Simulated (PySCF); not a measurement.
Al2(mu-OH)2(Cl)4 (Al₂Cl₄H₂O₂), SMILES [OH][Al]([Cl])[Cl].[OH][Al]([Cl])[Cl] (of the two monomers; the molecule is their bridged dimer), neutral, multiplicity 1.

The structure is a stationary point at B3LYP-D3(BJ)/def2-SVP. The geometry has at least one imaginary mode, so it is a saddle point at that level. The isomer is the one that the SMILES or the coordinates give; other isomers of the formula were not compared. Other conformers were not sampled.

Level of theory: B3LYP-D3(BJ)/def2-SVP run with PySCF.

Frequencies are harmonic and unscaled.

| mode | ν (cm⁻¹) | IR (km/mol) | moving atoms (share of kinetic energy) |
|---|---|---|---|
| 1 | 120i | 0.0 | H 88 % |
| 2 | 32 | 0.3 | Cl 85 %, O 13 % |
| 3 | 54 | 0.0 | Cl 100 % |
| 4 | 108 | 0.0 | Cl 99 % |
| 5 | 133 | 0.0 | Cl 75 %, Al 25 % |
| 6 | 142 | 26.1 | Cl 38 %, Al 32 %, O 29 % |
| 7 | 152 | 21.2 | Cl 70 %, Al 19 %, O 11 % |
| 8 | 200 | 0.0 | Al 63 %, Cl 15 %, O 15 % |
| 9 | 243 | 120.2 | H 86 % |
| 10 | 251 | 0.0 | O 84 %, H 10 % |
| 11 | 293 | 0.0 | Cl 78 %, Al 19 % |
| 12 | 309 | 122.4 | O 65 %, Cl 22 %, H 13 % |
| 13 | 427 | 22.8 | Cl 65 %, O 22 %, Al 10 % |
| 14 | 529 | 0.0 | O 65 %, Al 26 %, H 9 % |
| 15 | 541 | 0.0 | Al 41 %, O 37 %, Cl 20 % |
| 16 | 603 | 0.0 | Al 68 %, Cl 32 % |
| 17 | 628 | 403.5 | Al 71 %, Cl 27 % |
| 18 | 634 | 259.4 | Al 45 %, O 33 %, H 19 % |
| 19 | 640 | 125.4 | O 52 %, Al 45 % |
| 20 | 705 | 0.0 | O 55 %, Al 39 % |
| 21 | 863 | 0.0 | H 84 %, O 15 % |
| 22 | 902 | 556.4 | H 77 %, O 20 % |
| 23 | 3908 | 0.0 | H 94 % |
| 24 | 3908 | 412.4 | H 94 % |
